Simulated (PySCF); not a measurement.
The same groups moved round the core (propene hydroxy+silyl). Isolated molecules, 0 K electronic values unless said otherwise. One relaxed conformer stands for each flexible species; it need not be the lowest. Strings in code marks are SMILES.

The HOMO–LUMO gap from two functionals at the same geometries (PBE0-D3(BJ)/def2-TZVP), both in PySCF: PBE-D3(BJ)/def2-TZVP and ωB97X-D3(BJ)/def2-TZVP. 

```tsv
species	PBE-D3(BJ)/def2-TZVP (eV)	ωB97X-D3(BJ)/def2-TZVP (eV)
`C=C(O)C[SiH3]` (C–C–O–H torsion 0°, O–C–C–Si torsion -69°)	5.04	11.45
`C=C([SiH3])CO` (Si–C–C–O torsion -45°, C–C–O–H torsion -59°)	4.85	11.80
`C=C[C@@H](O)[SiH3]` (C–C–C–Si torsion 120°, Si–C–O–H torsion -66°)	4.96	11.62
`C(/C)(=C/[SiH3])O` (C–C–O–H torsion 180°)	4.64	11.15
`O/C=C/C[SiH3]` (H–O–C–C torsion -1°, C–C–C–Si torsion -111°)	4.81	11.25
`OC/C=C/[SiH3]` (H–O–C–C torsion 58°, O–C–C–C torsion -126°)	4.76	11.74
```

Over these rows, drawn at random from the members with no instability flagged (it was tested for open shells, ions and some series alone), PBE minus ωB97X-D3(BJ): mean -6.66 eV, from -6.99 eV to -6.41 eV.
